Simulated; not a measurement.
The numbers below are computed, except where a source is named.
Pu41+, configuration [Kr] 4d10 4f7 (the NIST ground configuration). Code: a radial shooting solver on a logarithmic mesh with Libxc functionals. Model: scalar-relativistic Kohn-Sham, LDA (Slater exchange, VWN5 correlation), spin-polarised, spherical densities, finite nucleus; open shells are filled with parallel spins first (spin-orbit coupling, left out, can overturn this in heavy ions); Fermi nuclear charge, rms radius 5.8948 fm.

Unscreened Slater integrals over Kohn-Sham orbitals (eV). They are taken over the spin-up orbitals.

integral,value
"F0(4f,4f)",81.367
"F2(4f,4f)",43.341
"F4(4f,4f)",28.345
"F6(4f,4f)",20.759
"F0(4f,4d)",77.688
"F2(4f,4d)",38.742
"F4(4f,4d)",25.163
"G1(4f,4d)",40.018
"G3(4f,4d)",27.525
"G5(4f,4d)",20.199
"F0(4f,4p)",78.140
"F2(4f,4p)",39.507
"G2(4f,4p)",31.627
"G4(4f,4p)",23.137
"F0(4f,4s)",80.903
"G3(4f,4s)",29.042
"F0(4d,4d)",75.736
"F2(4d,4d)",38.602
"F4(4d,4d)",26.226
"F0(4d,4p)",76.060
"F2(4d,4p)",38.983
"G1(4d,4p)",48.747
"G3(4d,4p)",31.103
"F0(4d,4s)",78.366
"G2(4d,4s)",39.045
"F0(4p,4p)",76.583
"F2(4p,4p)",39.871
"F0(4p,4s)",78.881
"G1(4p,4s)",52.742
"F0(4s,4s)",81.509

Derived for the open shells (J is the average intra-shell exchange parameter used in DFT+U). 4f: F4/F2 = 0.654, F6/F2 = 0.479, J = (286 F2 + 195 F4 + 250 F6)/6435 = 3.592 eV.

Time and hardware: the run behind this took 0.21 s of wall time on one thread (processor not recorded).
